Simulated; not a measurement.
Results of a calculation; reference values are marked as such.
Bk III, 95 electrons, occupied as [Rn] 5f9 (the NIST ground configuration). Level of theory: scalar-relativistic Kohn-Sham, BLYP, spin-unpolarised, spherical densities, finite nucleus; Fermi nuclear charge, rms radius 5.82 fm (estimated from 0.836 A^(1/3) + 0.57 fm) (a radial shooting solver on a logarithmic mesh with Libxc functionals).

Normalised radial functions P(r) = r R(r), r in bohr:

r,4f,5d
0.002229,0.0000,0.0003
0.002997,0.0000,0.0006
0.00403,0.0000,0.0014
0.005418,0.0001,0.0030
0.007226,0.0002,0.0062
0.009715,0.0005,0.0132
0.01306,0.0013,0.0272
0.01742,0.0037,0.0536
0.02342,0.0102,0.1028
0.03149,0.0270,0.1853
0.042,0.0664,0.3021
0.05647,0.1566,0.4405
0.07592,0.3383,0.5295
0.1021,0.6552,0.4475
0.1361,1.0931,0.1085
0.183,1.5694,-0.4178
0.2461,1.8460,-0.7461
0.3282,1.7235,-0.4702
0.4413,1.2220,0.3786
0.5933,0.6221,1.1612
0.7913,0.2184,1.2826
1.064,0.0455,0.8438
1.43,0.0051,0.3513
1.923,0.0003,0.0903
2.565,0.0000,0.0140
3.448,0.0000,0.0010
4.636,0.0000,0.0000

4f: eigenvalue -503.93 eV, 0 radial nodes, <r> = 0.321 bohr, 90 % of the charge inside 0.495 bohr. 5d: eigenvalue -135.25 eV, 2 radial nodes at r = 0.145, 0.392 bohr, <r> = 0.789 bohr, 90 % of the charge inside 1.15 bohr.

Run time: the calculation behind this took 0.24 s of wall time on one thread (processor not recorded).
